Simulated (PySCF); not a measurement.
Stationary points of AcSI

Computed with PBE0 in PySCF with Ac Stuttgart RSC 1997 with ECP60, S def2-SVP, I def2-SVP with ECP28; scalar-relativistic core potentials, no spin–orbit coupling; density-fitted integrals.

Relaxations began from a few typed shapes. The search is not exhaustive: other isomers or separated fragments can lie lower, and high-lying points may rest on an excited occupation.

Task: Which is the lowest minimum found?
A. singlet C∞v: Ac–I 3.203 Å, Ac–S 2.502 Å; I–Ac–S 180.0°
B. singlet Cs: Ac–I 3.070 Å, Ac–S 2.480 Å; I–Ac–S 112.2°

Result: B. The others lie at 40.3 (singlet C∞v, a saddle point) kJ/mol above it.

Formally Ac is in oxidation state +3, with 0 electrons left for the f, d and s shells; the Mulliken f population is 0.35.

For the lowest minimum: stability towards spin polarisation was not tested. Spin–orbit coupling, left out here, can matter for elements this heavy.

Timing: of two timed runs behind this (inputs of 3 atoms), the shorter took 96 s of wall time and the longer 1.8 min, on 2 to 4 threads of Arm Neoverse V1 (where recorded). Some hosts were shared with other jobs, which can slow a run.
